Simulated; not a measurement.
Results of a calculation; reference values are marked as such.
All-electron atom: Md2+ in [Rn] 5f13 (the NIST ground configuration). Level of theory: scalar-relativistic Kohn-Sham, r2SCAN, spin-unpolarised, spherical densities, finite nucleus; meta-GGA in the generalised Kohn-Sham scheme; Fermi nuclear charge, rms radius 5.89 fm (estimated from 0.836 A^(1/3) + 0.57 fm) (a radial shooting solver on a logarithmic mesh with Libxc functionals).

Local quantities along the radius. ELF = 1/(1 + alpha^2) is the electron localisation function; alpha = (tau - tau_W)/tau_unif compares the Pauli kinetic energy density with that of the uniform gas. tau is taken from the large components.

```
   r/bohr * ELF (the largest magnitude, 1, reaches the edge; | marks zero)
0.0007977 |                                                      *
0.0009361 |                                                      *
  0.00109 |                                                      *
 0.001279 |                                                      *
 0.001501 |                                                      *
 0.001761 |                                                      *
  0.00205 |                                                      *
 0.002406 |                                                      *
 0.002823 |                                                      *
 0.003287 |                                                      *
 0.003857 |                                                      *
 0.004527 |                                                     *
  0.00527 |                                                     *
 0.006184 |                                                    *
 0.007257 |                                                  *
 0.008516 |                                              *
 0.009914 |                                       *
  0.01163 |                              *
  0.01365 |                     *
  0.01589 |                  *
  0.01865 |                   *
  0.02189 |                        *
  0.02548 |                                *
   0.0299 |                                      *
  0.03509 |                                        *
  0.04118 |                                      *
  0.04794 |                                *
  0.05626 |                      *
  0.06602 |                  *
  0.07686 |                      *
  0.09019 |                                *
   0.1058 |                                     *
   0.1232 |                                    *
   0.1446 |                          *
   0.1697 |                 *
   0.1991 |                     *
   0.2318 |                                *
    0.272 |                                      *
   0.3192 |                                   *
   0.3717 |                        *
   0.4361 |               *
   0.5118 |                      *
   0.5958 |                                *
   0.6992 |                                  *
   0.8206 |                             *
   0.9629 |                        *
    1.121 |                        *
    1.315 |                           *
    1.544 |                            *
    1.797 |                         *
    2.109 |                  *
    2.475 |        *
    2.881 |  *
    3.381 |*
    3.968 *
    4.656 *
    5.421 *
    6.361 *
```

On this mesh the ELF has minima near r = 0.016, 0.066, 0.17, 0.44, 1.1 bohr, which separate the shells, and maxima near 0.035 (0.75), 0.11 (0.70), 0.27 (0.71), 0.70 (0.63), 1.5 (0.53).

The calculation behind this took 0.24 s on one thread (processor not recorded).
